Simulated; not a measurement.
Coupled-cluster diagnostics for cis-Ni(CN)2(CO)2 (NiC4N2O2).

Geometry of the singlet (B3LYP-D4/def2-SVP):

```xyz
9

C     0.6331   -1.6517    0.1528
C    -0.2764   -0.2356   -1.7379
C    -0.6960    1.7657   -0.2535
C     0.3305    0.1691    1.8784
N     1.0544   -2.7269    0.2981
N    -0.4739   -0.3468   -2.8795
Ni   -0.0156    0.0829    0.0696
O    -1.1194    2.7799   -0.5109
O     0.5633    0.1633    2.9830
```

Correlated methods freeze 13 core orbitals; core or outer-core shells of Ni are correlated, in sets that lack core-valence functions. No other spin state of charge 0 was run. Another isomer (singlet) lies 0.22 eV lower at PBE0-D4/def2-TZVP; other spin states weren't run for this one.

**Question.** Estimate the CCSD(T) correlation energy, the shares of MP2 and (T), T1 and the reference's ⟨S²⟩ for: charge 0, singlet, own geometry in def2-SVP; and the rough time on 4 threads of Intel Xeon 6975P-C on a shared host.

**Answer.** 
| state | basis | correlation (eV) | MP2 share (%) | (T) share (%) | T1 | ⟨S²⟩ (pure) | wall time | remarks |
| --- | --- | --- | --- | --- | --- | --- | --- | --- |
| charge 0, singlet, own geometry | def2-SVP | -45.935 | 95.7 | 4.8 | 0.040 | 0.00 (0.00) | 17 s | restricted SCF unstable |
Customary marks for T1 are 0.02 (closed shells), 0.045 (open shells) and about 0.05 (3d metals). T1 exceeds 0.02 in 1 of 1 rows and 0.045 in 0; the higher it lies, the less the single-reference result can be trusted.
